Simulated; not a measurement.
`O[SiH2]C[SiH](O)F` + H₂O → `OC[SiH2]O` + `O[SiH2]F`  (formal hydrolysis of a C–Si bond)

Isolated molecules relaxed with PBE0-D4/def2-TZVP; ΔE leaves out vibrations. CCSD(T)/CBS adds triple-zeta CCSD(T) − MP2 to the extrapolated MP2 energy (def2 sets, frozen cores). This one scheme is used for every species. Functionals use def2-TZVPP. B3LYP here is the variant with VWN-RPA as its local correlation; programs differ in this. Each species was taken in one conformer, which may not be the lowest.

CCSD(T)/CBS gives +36.8 kcal/mol.

Task: Another level gave +37.8 kcal/mol. Which?
A. ωB97M-V/def2-TZVPP
B. MP2/def2-TZVPP
C. B2PLYP/def2-TZVPP
D. B3LYP/def2-TZVPP

Result: B. MP2/def2-TZVPP 37.8, B3LYP 31.2, B2PLYP 33.5, ωB97M-V 35.7 kcal/mol.

Largest T1 diagnostic among the species: 0.011.

In def2-TZVPP, CCSD(T) changes the Hartree–Fock value by +5.4 kcal/mol (the triples alone add +0.6 kcal/mol) and MP2 changes it by +7.4 kcal/mol. The D4 term adds +3.1 kcal/mol with B3LYP and +1.7 kcal/mol with PBE0; it sums over pairs of atoms, weighted by their polarisabilities, and B3LYP, whose exchange is more repulsive, gets the larger term. From PBE to PBE0 (25 % exact exchange), in def2-TZVPP and without D4, ΔE moves by +1.6 kcal/mol.

CCSD(T)/CBS has its own doubt, a few kJ/mol and more with outer-core shells, so smaller differences from it don't rank the levels.

Wall times of runs on species here (3 to 13 atoms): PBE0-D4/def2-TZVPP single point (4 runs), 0.2 to 4.8 s each on 2 threads, plus one NVIDIA H100 GPU for one of the runs; PBE0-D4/def2-TZVP vibrational analysis (3 runs), 0.8 s to 2.7 min each on 2 threads. They ran on AMD EPYC 7R13 or Arm Neoverse V1 (where recorded). Some hosts and some GPUs were shared, and the program was a development build.
